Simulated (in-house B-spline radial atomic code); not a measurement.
# B3LYP (VWN-RPA) excitations of neutral nobelium

Method: B3LYP (VWN-RPA). Computed with a B-spline radial code for spherical atoms: linear response of the closed shell [Rn] 5f14 7s2 with the functional's adiabatic kernel; scalar-relativistic (spin-free one-electron X2C), finite nucleus, no spin-orbit coupling, no double excitations, S, P, D and F terms only; shells from n = 5 respond. Only terms of natural parity with L up to 3 were computed.

Spin-orbit coupling is strong here, so these LS terms don't match observed levels.

Command:
```bash
python run_td.py task.json out
```
Settings (radii: box in bohr, nucleus in fm):
```
Z                        102
electrons                102
configuration            [Rn] 5f14 7s2
hamiltonian              x2c
method                   b3lyp
box_radius               75
rms_radius               5.89892
intervals                76
```

Run time, properties included: 6.4 s on 1 thread of Arm Neoverse N1, with other jobs on the host.

The lowest states, in the order of their Tamm-Dancoff energies; the method's threshold (minus the highest occupied level) is 4.614 eV. Labels give the largest channel, * marks a mixed state, and oscillator strengths are full-response dipole values. Semilocal kernels can invert the small singlet-triplet splittings of Rydberg terms. Energies in eV:

```csv
state,full response,Tamm-Dancoff,oscillator strength
7s → 7p 3P,?,?,-
7s → 6d 3D,3.355,3.394,-
7s → 7p 1P,3.625,3.686,1.51
7s → 6d 1D,4.001,4.024,-
7s → 8s 3S,4.044,4.045,-
7s → 8s 1S,?,?,-
7s → 8p 3P,4.446,4.447,-
```

Where does 7s → 7p 3P lie?

At 2.922 eV in full response, 2.951 eV in Tamm-Dancoff.

Where does 7s → 8s 1S lie?

At 4.134 eV in full response, 4.142 eV in Tamm-Dancoff.

How large is the singlet-triplet splitting of 7s → 7p (P terms) in Tamm-Dancoff?

0.735 eV, from the unrounded values.

What polarisabilities and dispersion coefficient does the method give?

Dipole 110.2 bohr³, quadrupole 2179 bohr⁵, C6 1489 hartree·bohr⁶ for two such species. Recommended dipole value: 110 ± 6 bohr³ (Schwerdtfeger and Nagle, table of static dipole polarizabilities (2023 update)), which includes relativity and correlation.
